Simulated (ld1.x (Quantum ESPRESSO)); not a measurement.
## Logarithmic derivatives: neon, PAW

neon (Ne), PAW, made with ld1.x (Quantum ESPRESSO) 7.5 (PBE, non-relativistic). Core [He], reference 2s2 2p6. Waves: 2s (bound): rcut 0.70, rcutus 0.85 bohr; 2s channel at -1.75 Ry: rcut 0.70, rcutus 0.85 bohr; 2p (bound): rcut 1.50, rcutus 1.70 bohr; 2p channel at -0.45 Ry: rcut 1.50, rcutus 1.70 bohr; 3d channel at 0.15 Ry: rcut 1.35, rcutus 1.50 bohr; 3d channel at 1.45 Ry: rcut 1.35, rcutus 1.50 bohr. Local part: all-electron potential smoothed inside 1.10 bohr (lloc = -1). Core correction: a·sin(br)/r model core, default radius (ld1.x builds one for every PAW set, though the input has nlcc=.false.). Augmentation charge: PSQ, inside the norm-conserving radii.

The phase is arctan(r·u′/u) with u = r·R(r), unwrapped; energies in Ry, scanned from -5 to 5 Ry. A pole is an energy at which the radial function vanishes at the test radius. The pseudo phase is shifted by a multiple of π to meet the all-electron one at the reference energy, and phase errors are pseudo minus all-electron; the curves can meet again beyond the range given. Levels narrower than the energy grid can be missing from the lists of poles.

```json
{"channel": "s", "radius (bohr)": "1.85", "reference energy (Ry)": "-2.67", "poles, all-electron": "-2.35", "poles, pseudo": "-2.35", "unbroken range about the reference energy with phases within 0.05 rad": "the whole range", "phase error 1 Ry above the reference energy (rad)": "+0.000"}
{"channel": "p", "radius (bohr)": "1.85", "reference energy (Ry)": "-0.98", "poles, all-electron": "-0.55", "poles, pseudo": "-0.55", "unbroken range about the reference energy with phases within 0.05 rad": "the whole range", "phase error 1 Ry above the reference energy (rad)": "+0.000"}
{"channel": "d", "radius (bohr)": "1.85", "reference energy (Ry)": "0.15", "poles, all-electron": "none", "poles, pseudo": "none", "unbroken range about the reference energy with phases within 0.05 rad": "the whole range", "phase error 1 Ry above the reference energy (rad)": "+0.000"}
```

Phases in the p channel:

```csv
E (Ry),all-electron,pseudo
-5.00,1.324,1.324
-4.74,1.317,1.317
-4.48,1.308,1.308
-4.22,1.299,1.299
-3.96,1.288,1.288
-3.70,1.276,1.276
-3.44,1.262,1.262
-3.18,1.246,1.246
-2.92,1.225,1.225
-2.66,1.199,1.199
-2.40,1.164,1.165
-2.14,1.115,1.115
-1.88,1.035,1.035
-1.62,0.881,0.881
-1.36,0.476,0.476
-1.10,-0.628,-0.628
-0.84,-1.324,-1.324
-0.58,-1.555,-1.555
-0.32,-1.666,-1.666
-0.06,-1.736,-1.736
0.20,-1.788,-1.788
0.46,-1.834,-1.834
0.72,-1.877,-1.877
0.98,-1.921,-1.921
1.24,-1.970,-1.969
1.50,-2.025,-2.024
1.76,-2.091,-2.090
2.02,-2.175,-2.171
2.28,-2.283,-2.277
2.54,-2.427,-2.418
2.80,-2.625,-2.609
3.06,-2.889,-2.862
3.32,-3.207,-3.170
3.58,-3.528,-3.487
3.84,-3.799,-3.760
4.10,-4.003,-3.969
4.36,-4.152,-4.122
4.62,-4.261,-4.235
4.88,-4.344,-4.320
```

The run behind this took 1.1 s (wall time) on one thread (processor not recorded).
